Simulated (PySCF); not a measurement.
Intended: H2P (SMILES [PH2-]), charge -1, singlet, geometry from GFN2-xTB, HF/def2-SVPD, IEF-PCM(water) in PySCF.

Here is a job for PySCF.
```python
from pyscf import gto, scf, solvent

mol = gto.Mole()
mol.atom = '''
    P    -0.00149906    0.07431072    0.08210974
    H     0.97078349   -0.55479397   -0.60060040
    H    -0.94829753   -0.55986685   -0.63104570
'''
mol.basis = 'def2-svpd'
mol.charge = -1
mol.verbose = 4
mol.build()

mf = scf.RHF(mol)
mf = mf.PCM()
mf.with_solvent.method = 'IEFPCM-SMD'
mf.with_solvent.eps = 78.3553
mf.kernel()
```

What the program printed (banner, timings and long lists left out):

```
[INPUT]  2 H      0.970783490000  -0.554793970000  -0.600600400000 AA    1.834514922349  -1.048408658860  -1.134970266304 Bohr   0.0
[INPUT]  3 H     -0.948297530000  -0.559866850000  -0.631045700000 AA   -1.792022616302  -1.057995012723  -1.192503545084 Bohr   0.0

nuclear repulsion = 12.0848794339167
number of shells = 18
number of NR pGTOs = 62
number of NR cGTOs = 40
basis = def2-svpd
ecp = {}

******** <class 'pyscf.solvent._attach_solvent.PCMRHF'> ********
method = PCMRHF
initial guess = minao
damping factor = 0
level_shift factor = 0
DIIS = <class 'pyscf.scf.diis.CDIIS'>
diis_start_cycle = 1
diis_space = 8
diis_damp = 0
SCF conv_tol = 1e-09
SCF conv_tol_grad = None
SCF max_cycles = 50
direct_scf = True
direct_scf_tol = 1e-13
******** <class 'pyscf.solvent.pcm.PCM'> (In testing) ********

WARN: PCM is an experimental feature. It is still in testing.
Features and APIs may be changed in the future.

lebedev_order = 29 (302 grids per sphere)
eps = 78.3553
frozen = False
Set gradient conv threshold to 3.16228e-05
Initial guess from minao.
Traceback (most recent call last):
  File "input.py", line 18, in <module>
  File "<string>", line 2, in kernel
  File "site-packages/pyscf/scf/hf.py", line 2099, in scf
  File "site-packages/pyscf/scf/hf.py", line 132, in kernel
  File "site-packages/pyscf/solvent/_attach_solvent.py", line 88, in get_veff
  File "site-packages/pyscf/solvent/ddcosmo.py", line 764, in kernel
  File "site-packages/pyscf/solvent/pcm.py", line 470, in _get_vind
  File "site-packages/pyscf/solvent/pcm.py", line 445, in build
RuntimeError: Unknown implicit solvent model: IEFPCM-SMD
```

### Question
Diagnose this run.

### Answer
The model's name is misspelt. The program stops before any SCF cycle: `RuntimeError: Unknown implicit solvent model: IEFPCM-SMD`. Mend: 'IEF-PCM'.
```diff
 mf = mf.PCM()
-mf.with_solvent.method = 'IEFPCM-SMD'
+mf.with_solvent.method = 'IEF-PCM'
 mf.with_solvent.eps = 78.3553
```
The mended run converges to -341.85657 Eh.
